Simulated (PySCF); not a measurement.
**Static response to an electric field**

Compound: C4H6FNS.
Geometry (GFN2-xTB, Å), atoms numbered from 1 in this order:
```
atom  x, y, z in Å
C1     2.3107   -0.2628    0.8414
N2     1.3700   -0.5643    0.0659
C3     0.1078    0.0178    0.2186
C4    -1.0833   -0.8182   -0.1826
F5    -2.2106   -0.6993    0.5682
C6    -0.6731    0.3184   -1.0515
S7    -1.6434    1.8212   -1.1831
H8     2.2253    0.4458    1.6705
H9     3.2693   -0.7312    0.6834
H10   -0.0491    0.7046    1.0543
H11   -0.9440   -1.8385   -0.5152
H12   -0.1934    0.0790   -1.9893
H13   -2.4907    1.5279   -0.1984
```

Level: wB97X-D/def2-SVPD (PySCF), static field, nuclei fixed, core orbitals frozen in the response. The polarisability tensor in these axes (au):

```
x   92.13 -8.21 13.86
y   -8.21 71.31 -3.03
z   13.86 -3.03 68.90
```

**Question.** Diagonalise the tensor; give its mean and Δα, where Δα² is half the sum of the squared differences of the eigenvalues.

**Answer.** Principal values 62.36, 68.83 and 101.15 au; mean 77.45 au = 11.48 Å³ = 12.77 × 10⁻⁴⁰ C²·m²/J; Δα = 36.00 au (46 % of the mean).

**Question.** What is the dipole moment, and where does it point?

**Answer.** (1.57, -0.30, 1.01) D, 1.89 D in size, pointing from the negative to the positive side. Measured along this direction, the outermost atoms are H13 at the negative end and H9 at the positive end.

**Question.** What would n − 1 = 2πNα be for an ideal gas of these molecules at 273.15 K and 1 atm, electronic part alone?

**Answer.** N = p/kT = 2.6868 × 10¹⁹ cm⁻³, so n − 1 = 2π × N × 11.48 × 10⁻²⁴ cm³ = 1937 × 10⁻⁶ at long wavelengths, for an ideal gas.

**Question.** Along which axes do the principal values lie, and how far do the nuclei extend along each?

**Answer.** Largest value along (0.87, -0.28, 0.40), where the nuclei span 6.01 Å; middle along (0.21, 0.95, 0.22), 3.31 Å; least along (-0.44, -0.10, 0.89), 3.25 Å. 

**Question.** Sum over states: ᾱ = Σ f/ω², ω in Eh. What share falls to these 8 lowest TDDFT singlets (eV, f)? 5.11, 0.0016; 5.64, 0.0097; 6.27, 0.1440; 6.32, 0.1258; 7.11, 0.0409; 7.21, 0.1310; 7.54, 0.0365; 7.66, 0.0351.

**Answer.** They add up to 8.69 au, 11.2 % of the 77.45 au; the largest single term is 2.71 au, from the state at 6.27 eV. Terms in order: 0.04, 0.23, 2.71, 2.33, 0.60, 1.86, 0.47, 0.44 au. Higher excitations give the rest. The strengths listed sum to 0.524.

**Question.** What depolarisation ratio follows for Rayleigh scattering of linearly polarised light, taking the static tensor?

**Answer.** ρ = 3Δα²/(45ᾱ² + 4Δα²) = 3887.3/(269921 + 5183.1) = 0.0141.

One conformer (not necessarily the lowest) at the GFN2-xTB geometry, without solvent, vibrations or thermal averaging.

These values come from a run that also computed excited states. On one thread, Arm Neoverse N1 (shared host), this took 58 s of wall time.

Note: wB97X-D ran without an empirical dispersion term, which enters the total energy and its gradient alone.
